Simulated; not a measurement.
All-electron atom: Cm4+ in [Rn] 5f5.5 6d0.5 (fractional occupations, a model configuration). Calculated with a radial shooting solver on a logarithmic mesh with Libxc functionals: scalar-relativistic Kohn-Sham, LDA (Slater exchange, Perdew-Wang correlation), spin-polarised, spherical densities, finite nucleus; open shells are filled with parallel spins first (spin-orbit coupling, left out, can overturn this in heavy ions); Fermi nuclear charge, rms radius 5.8153 fm.

Local quantities along the radius. ELF = 1/(1 + alpha^2) is the electron localisation function; alpha = (tau - tau_W)/tau_unif compares the Pauli kinetic energy density with that of the uniform gas (summed over spins). tau is taken from the large components.

| r (bohr) | ELF | alpha |
|---|---|---|
| 0.001502 | 0.999 | 0.02607 |
| 0.001749 | 0.999 | 0.02916 |
| 0.002036 | 0.999 | 0.03309 |
| 0.002371 | 0.999 | 0.03815 |
| 0.002738 | 0.998 | 0.04439 |
| 0.003187 | 0.997 | 0.05314 |
| 0.00371 | 0.996 | 0.06509 |
| 0.004319 | 0.993 | 0.08183 |
| 0.005029 | 0.989 | 0.1059 |
| 0.005854 | 0.980 | 0.1413 |
| 0.006815 | 0.963 | 0.1948 |
| 0.007871 | 0.931 | 0.2718 |
| 0.009163 | 0.864 | 0.3962 |
| 0.01067 | 0.745 | 0.5843 |
| 0.01242 | 0.582 | 0.8468 |
| 0.01446 | 0.431 | 1.149 |
| 0.01683 | 0.347 | 1.373 |
| 0.01959 | 0.345 | 1.377 |
| 0.02263 | 0.418 | 1.180 |
| 0.02634 | 0.548 | 0.9084 |
| 0.03067 | 0.671 | 0.7004 |
| 0.0357 | 0.738 | 0.5959 |
| 0.04156 | 0.736 | 0.5995 |
| 0.04838 | 0.653 | 0.7295 |
| 0.05632 | 0.497 | 1.006 |
| 0.06505 | 0.372 | 1.298 |
| 0.07573 | 0.365 | 1.318 |
| 0.08816 | 0.491 | 1.019 |
| 0.1026 | 0.643 | 0.7444 |
| 0.1195 | 0.703 | 0.6494 |
| 0.1391 | 0.629 | 0.7674 |
| 0.1619 | 0.429 | 1.154 |
| 0.187 | 0.312 | 1.483 |
| 0.2177 | 0.412 | 1.195 |
| 0.2534 | 0.620 | 0.7827 |
| 0.295 | 0.714 | 0.6330 |
| 0.3435 | 0.664 | 0.7121 |
| 0.3999 | 0.472 | 1.057 |
| 0.4655 | 0.310 | 1.491 |
| 0.5376 | 0.378 | 1.284 |
| 0.6259 | 0.581 | 0.8493 |
| 0.7286 | 0.641 | 0.7487 |
| 0.8482 | 0.552 | 0.9000 |
| 0.9875 | 0.439 | 1.130 |
| 1.15 | 0.426 | 1.160 |
| 1.338 | 0.515 | 0.9698 |
| 1.546 | 0.596 | 0.8240 |
| 1.799 | 0.593 | 0.8279 |
| 2.095 | 0.477 | 1.048 |
| 2.438 | 0.269 | 1.650 |
| 2.839 | 0.092 | 3.135 |
| 3.305 | 0.021 | 6.835 |
| 3.847 | 0.004 | 16.03 |
| 4.443 | 0.001 | 37.76 |
| 5.173 | 0.000 | 104.8 |
| 6.022 | 0.000 | 362.2 |

On this mesh the ELF has minima near r = 0.020, 0.076, 0.19, 0.47, 1.1 bohr, which separate the shells, and maxima near 0.036 (0.74), 0.12 (0.70), 0.30 (0.71), 0.73 (0.64), 1.5 (0.60).

Self-consistent cycle (total energy in hartree, residual of the potential): 1: -31146.58163, 3e+01; 2: -31175.60860, 1e+01; 3: -31181.61943, 1e+00; 4: -31181.02138, 9e-01; 5: -31181.13425, 2e-01; 6: -31181.14405, 5e-02; 7: -31181.14505, 4e-03; 8: -31181.14507, 2e-03; 9: -31181.14508, 1e-04; 10: -31181.14508, 6e-05; 11: -31181.14508, 5e-06; 12: -31181.14508, 2e-06; 13: -31181.14508, 3e-08; 14: -31181.14508, 7e-09.

Run time: the run behind this took 0.49 s on one thread of Intel Xeon Platinum 8259CL. The host was shared with other jobs.
